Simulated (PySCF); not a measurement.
An unknown is described by computed data only.

Elements present: C, H, O and Si. Monoisotopic mass: 148.0192 u.

* NMR, other nuclei: isotropic shieldings of nuclei other than C and H, by class: -182 (1 O), -135 (1 O), 112 (1 O), 138 (1 O), 401 (1 Si) ppm [GIAO PBE0/pcSseg-1]
* 1H NMR: chemical shifts (computed TMS as zero) by class: 4.92 (2 H), 3.98 (3 H), 2.21 (3 H) ppm [GIAO PBE0/pcSseg-1]
* 13C NMR: chemical shifts (computed TMS as zero) by class: 187.1 (1 C), 176.5 (1 C), 52.9 (1 C), 23.7 (1 C) ppm [GIAO PBE0/pcSseg-1]
* Triplet: lowest triplet excitation (Tamm–Dancoff): 4.39 eV [TDA PBE0/def2-SVPD]
* Rotational structure: rotational constants A, B, C: 2.903, 0.710, 0.581 GHz [GFN2-xTB]
* Polarisability: 86.8 au [PBE0/def2-SVPD]

Gas-phase values; electronic properties from PySCF, density fitting. Levels stand in brackets. Geometry: GFN2-xTB, one conformer, isolated molecule. Each NMR value is the plain mean over a class of atoms that symmetry, rotation or inversion makes alike.

Question: Which formula fits the mass and the elements?

Answer: C4H8O4Si (calculated 148.0192). No other formula that holds each of these elements comes within 0.0003 u with a fitting electron parity and a possible valence count.

Question: What is the compound? Reason from the data.

Answer: Numbering: `[CH3:1][O:2][C:3](=[O:4])[SiH2:5][O:6][C:7]([CH3:8])=[O:9]`. Its formula, C4H8O4Si, gives 2 degrees of unsaturation: 0 rings and 2 π bonds in the structure found. 4 carbons fall into 4 classes; from least to most shielded: carbonyl carbon [C3] (187.1 ppm), carbonyl carbon [C7] (176.5 ppm), methoxy carbon [C1] (52.9 ppm), methyl carbon next to a carbonyl [C8] (23.7 ppm). Hydrogen classes from least to most shielded: 2 H on an oxygen-bound silicon, Si5 (4.92 ppm), 3 H on a methoxy carbon, C1 (3.98 ppm), 3 H on a methyl carbon next to a carbonyl, C8 (2.21 ppm). The other shieldings belong to: -182 ppm, carbonyl oxygen [O4]; -135 ppm, carbonyl oxygen [O9]; 112 ppm, oxygen singly bound to a carbonyl carbon [O2]; 138 ppm, oxygen singly bound to a carbonyl carbon [O6]; 401 ppm, oxygen-bound silicon [Si5]. The optimised geometry has point group C1 and is an asymmetric top. Structure: `COC(=O)[SiH2]OC(C)=O`. Computed isomers that give other values at the same levels: `CCOC(=O)C(=O)O[SiH3]` (13C chemical shifts (computed TMS as zero) by class: 164.0 (1 C), 163.1 (1 C), 65.3 (1 C), 16.0 (1 C) ppm). The assignments are read from this structure; whether some other isomer fits the data as well wasn't checked.

The values belong to the conformer `[CH3:1][O:2][C:3](=[O:4])[SiH2:5][O:6][C:7]([CH3:8])=[O:9]`: C1–O2–C3–O4 0°, O2–C3–Si5–O6 -12°, C3–Si5–O6–C7 174°, Si5–O6–C7–C8 179°.

Wall times with 17 atoms in the input: PBE0/pcSseg-1 NMR shielding (2 runs), 57 s to 2.2 min each; TDDFT PBE0/def2-SVPD, 3.1 min. They ran on one thread of Arm Neoverse N1 (where recorded). Each time covers all that its run computed. Some hosts were shared with other jobs.
